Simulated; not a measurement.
Kinetic energies: the exact non-interacting value of the Kohn-Sham orbitals and orbital-free approximations, in hartree. Species: Ne [Ne]; Ra [Rn] 7s2; Cr [Ar] 3d5 4s1; Hs2+ [Rn] 5f14 6d5 7s1. All-electron calculation, non-relativistic Kohn-Sham, exchange-only PBE, spin-polarised, spherical densities, point nucleus. Program: a radial shooting solver on a logarithmic mesh with Libxc functionals. Every spin shell is full or empty, so the densities are truly spherical. Functionals are evaluated on that one density, not self-consistently.

functional           Ne       Ra       Cr     Hs2+
exact           128.520  23092.7  1043.25  37551.3
Thomas-Fermi     117.48    22063   973.24    35983
von Weizsacker   90.302   7916.2   557.32    12012
TF + vW          207.79    29979   1530.6    47995
TF + vW/9        127.52    22942   1035.2    37318
TF + vW/5        135.54    23646   1084.7    38385
LC94             128.26    23102   1043.0    37568
APBEK            128.44    23107   1044.1    37573
revAPBEK         129.05    23137   1047.0    37617
Perdew 92        127.54    22944   1035.3    37320
Thakkar          128.21    22910   1039.2    37233
Pearson          125.22    22909   1029.0    37272
LKT              175.45    26640   1312.9    42894
PG1              167.07    25856   1258.4    41705
DePristo-Kress   127.95    23050   1042.3    37478
Ernzerhof        128.67    22988   1040.0    37385

Timing: 4 timed runs behind this needed 0.15 to 0.5 s of wall time each, on one thread (processor not recorded).
